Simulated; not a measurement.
Results of a calculation; reference values are marked as such.
Te XXXV, 18 electrons, occupied as [Ne] 3p6 3d2 (not the ground configuration). Code: a radial shooting solver on a logarithmic mesh with Libxc functionals. Model: Dirac Kohn-Sham, LDA (Slater exchange, Perdew-Wang correlation), spin-unpolarised, spherical densities, finite nucleus; open shells fill j = l - 1/2 first; Fermi nuclear charge, rms radius 4.7423 fm.

Unscreened Slater integrals over Kohn-Sham orbitals (eV). Large and small components are both included. Empty in this configuration: 3s1/2.

integral          value
F0(3d3/2,3d3/2)  96.950
F2(3d3/2,3d3/2)  49.929
F0(3d3/2,3p3/2)  89.018
F2(3d3/2,3p3/2)  42.506
G1(3d3/2,3p3/2)  44.515
G3(3d3/2,3p3/2)  29.925
F0(3d3/2,3p1/2)  90.617
G1(3d3/2,3p1/2)  47.270
F0(3d3/2,2p3/2)  122.82
F2(3d3/2,2p3/2)  37.844
G1(3d3/2,2p3/2)  34.756
G3(3d3/2,2p3/2)  20.052
F0(3d3/2,3s1/2)  88.030
G2(3d3/2,3s1/2)  34.047
F0(3p3/2,3p3/2)  84.370
F2(3p3/2,3p3/2)  42.363
F0(3p3/2,3p1/2)  85.641
G2(3p3/2,3p1/2)  42.620
F0(3p3/2,2p3/2)  111.82
F2(3p3/2,2p3/2)  28.324
G0(3p3/2,2p3/2)  11.276
G2(3p3/2,2p3/2)  12.361
F0(3p3/2,3s1/2)  83.480
G1(3p3/2,3s1/2)  54.156
F0(3p1/2,3p1/2)  86.997
F0(3p1/2,2p3/2)  114.77
G2(3p1/2,2p3/2)  12.251
F0(3p1/2,3s1/2)  84.679
G1(3p1/2,3s1/2)  53.940
F0(2p3/2,2p3/2)  235.43
F2(2p3/2,2p3/2)  112.14
F0(2p3/2,3s1/2)  108.56
G1(2p3/2,3s1/2)  10.924
F0(3s1/2,3s1/2)  82.806

The run behind this took 0.09 s of wall time on one thread (processor not recorded).
